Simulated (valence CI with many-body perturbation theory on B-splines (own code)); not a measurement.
## Ladder of approximations for Bk LVI

Calculated by configuration interaction combined with many-body perturbation theory (CI+MBPT): six valence electrons over a frozen Dirac-Fock core [Kr], a basis of 7 s, 7 p, 8 d, 6 f, 4 g, 1 h functions for each j, with the one-electron correlation potential Σ1 (screened to all orders), the two-electron term Σ2, the three-electron term Σ3, Breit, model QED; selected single and double excitations, second order for the rest, scaled by the run's own slope (own B-spline code, finite nucleus).

The last digits are not significant, and no measured levels were compared; by estimate large intervals hold to a few tenths of a per cent, small ones and those within an open d or f shell to about a per cent. Among the levels kept, up to 670 cm⁻¹ of a level comes from second order outside the variational space, and about a tenth of that is noise between levels of different J, which matters for small intervals. The list stops below the first excitations out of the core. Only levels of the ground parity were solved; by the run's estimate the other parity begins above the list, which can be wrong where configurations are misplaced.

Each rung adds one term. CI alone is the Dirac-Coulomb CI over the frozen core; QED comes last and gives the full result, which names the levels. Energies are above (4d3/2^4 4d5/2^2) J=4 on the same rung, in eV.

Levels are named by their leading jj configuration (3d3/2^4 stands for four electrons in 3d with j = 3/2), which in mixed levels can hold well under half, so a name can repeat and another be missing. Letters in brackets count levels of one name in rising energy.

```tsv
Level	CI alone	+ Σ1	+ Σ2	+ Σ3	+ Breit	Full
(4d3/2^4 4d5/2^2) J=2	4.31	4.31	4.34	4.18	4.35	4.35
(4d3/2^4 4d5/2^2) J=0	15.13	15.13	15.50	15.18	15.54	15.54
(4d3/2^3 4d5/2^3) J=3 [a]	70.36	70.56	71.05	71.07	70.00	70.17
(4d3/2^3 4d5/2^3) J=4 [a]	71.05	71.25	71.61	71.61	70.43	70.60
(4d3/2^3 4d5/2^3) J=1 [a]	72.97	73.17	73.82	73.73	72.79	72.96
(4d3/2^3 4d5/2^3) J=5	76.50	76.71	76.79	76.67	75.23	75.40
(4d3/2^3 4d5/2^3) J=6	77.22	77.42	77.39	77.26	75.60	75.78
(4d3/2^3 4d5/2^3) J=2 [a]	79.88	80.08	80.41	80.07	78.98	79.15
(4d3/2^3 4d5/2^3) J=3 [b]	81.01	81.22	81.44	81.21	80.00	80.18
(4d3/2^3 4d5/2^3) J=0	85.34	85.54	85.63	85.30	84.22	84.39
(4d3/2^3 4d5/2^3) J=1 [b]	88.51	88.72	88.93	88.55	87.65	87.83
(4d3/2^3 4d5/2^3) J=4 [b]	89.41	89.62	89.78	89.36	88.11	88.29
(4d3/2^3 4d5/2^3) J=2 [b]	89.60	89.81	90.06	89.66	88.61	88.78
(4d3/2^3 4d5/2^3) J=3 [c]	89.86	90.07	90.17	89.75	88.66	88.83
(4d3/2^2 4d5/2^4) J=2 [a]	143.95	144.35	145.43	145.27	143.14	143.49
(4d3/2^2 4d5/2^4) J=0 [a]	145.14	145.54	146.74	146.63	144.59	144.94
(4d3/2^2 4d5/2^4) J=4 [a]	148.11	148.52	149.34	149.11	146.69	147.04
(4d3/2^2 4d5/2^4) J=3 [a]	149.21	149.61	150.39	150.18	147.91	148.26
(4d3/2^2 4d5/2^4) J=5	151.27	151.68	152.25	152.03	149.40	149.75
(4d3/2^2 4d5/2^4) J=6	153.95	154.36	154.75	154.44	151.56	151.91
(4d3/2^2 4d5/2^4) J=3 [b]	154.67	155.08	155.73	155.35	152.98	153.33
(4d3/2^2 4d5/2^4) J=1	154.73	155.14	155.85	155.43	153.25	153.60
(4d3/2^2 4d5/2^4) J=4 [b]	157.21	157.62	158.15	157.78	155.22	155.56
(4d3/2^2 4d5/2^4) J=2 [b]	157.59	157.99	158.62	158.07	155.74	156.09
(4d3/2^2 4d5/2^4) J=2 [c]	163.94	164.35	165.24	164.62	162.45	162.80
(4d3/2^2 4d5/2^4) J=4 [c]	167.23	167.64	168.11	167.56	165.19	165.54
(4d3/2^2 4d5/2^4) J=2 [d]	176.20	176.61	177.01	176.23	174.09	174.44
(4d3/2^2 4d5/2^4) J=0 [b]	186.24	186.65	187.22	186.22	184.27	184.62
```

**Question.** How does the ionisation energy move along the ladder, and which term matters most?

**Answer.** CI alone 3389.1, + Σ1 3391.9, + Σ2 3396.6, + Σ3 3396.5, + Breit 3394.6, + QED 3394.7 eV. The largest step is Σ2, 4.7 eV. NIST lists 3393 ± 5 eV (theoretical).

Time and hardware: the calculation behind this took 19 min of wall time on one thread of Intel Xeon at 2.3 GHz. The host was shared, so the time is rough.
